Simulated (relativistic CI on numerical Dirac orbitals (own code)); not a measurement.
**Level scheme of Pa**

These numbers are calculated, not measured: Dirac-Coulomb-Breit CI, KLI orbitals optimised for each configuration, model QED, valence Slater integrals scaled by 0.85, configuration energies shifted to the measured levels that pair with them (semi-empirical) (own radial code, finite nucleus).

CI space (outside the closed core [Rn]): 5f2 6d 7s2, 5f 6d2 7s2, 5f2 6d2 7s, 5f2 7s2 7p, 5f3 7s2, 5f2 6d 7s 7p, 5f 6d3 7s, 6d3 7s2, 5f 6d 7s2 7p, 5f2 6d3, 5f 6d2 7s 7p, 5f2 6d 7p2, 5f 7s2 7p 7d, 5f 6d 7s2 8p, 6d 7s2 8s2, 6d2 7s2 6f, 5f2 7s2 6f, 5f 7s2 8s2, 5f 7s2 6f 7p, 5f2 7s2 8p, 5f3 6d2, 6d 7s2 7d 8s, 6d 7s2 5g 7p, 5f 6d 7s2 5g, 5f 6d 7s2 9s, 6d2 7s2 7p, 6d2 7s2 7f, 5f 6d2 7s 8s, 5f3 7s 8s, 5f 7s2 7p2. Levels of other configurations are missing.

| No. | Configuration | Term | J | E (cm⁻¹) | % | Next component (%) | jj configuration (%) |
| --- | --- | --- | --- | --- | --- | --- | --- |
| 1 | 5f2(3H) 6d | 4K | 11/2 | 0.0 | 64 | 17 2I | 5f5/2^2 6d3/2 (81) |
| 2 | 5f2(3H) 6d | 4I | 9/2 | 2291.1 | 63 | 19 2H | 5f5/2^2 6d3/2 (72) |

Energies count from the lowest computed level. Percentages are summed over parent terms; the parents shown are those of the largest component, closed shells are left out there. Filled j subshells are mostly left out of the jj labels. The list stops below the first level whose count of f electrons has no measured partner.

The mean weight of the leading LS term, summed over parents, in these 2 levels is 63 %, and that of the leading jj configuration (from the same eigenvectors) 76 %, so jj coupling describes them better and the LS labels are nominal.

Configurations whose levels could be paired with our table of measured levels were shifted onto them, all but the ground configuration, by the median error of their levels; single terms can still be off by 1,000 to 2,000 cm⁻¹ or more, and rates follow the energies as ν³ (E1, M1) or ν⁵ (E2). The others borrow a shift and can be off by several thousand cm⁻¹ or more. The fine structure of a lone outer electron comes out too small, for d and f at times inverted, and misplaced configurations move strength between like terms. 14 of the 30 excited levels that our extract of the measured tables holds in this range could be paired (the sources list more); they are missed by 1098 cm⁻¹ on average and 4342 at most, after the shifts were fitted to these levels, and levels without a partner can miss by more. Some levels of the ground configuration have no partner and can miss by 10 % or more.

LS names give the leading component of a level, which can be under half, so a name can repeat, a term be missing and a line seem to break the LS rules.

The calculation behind this needed 37 s of wall time on one thread (processor not recorded).
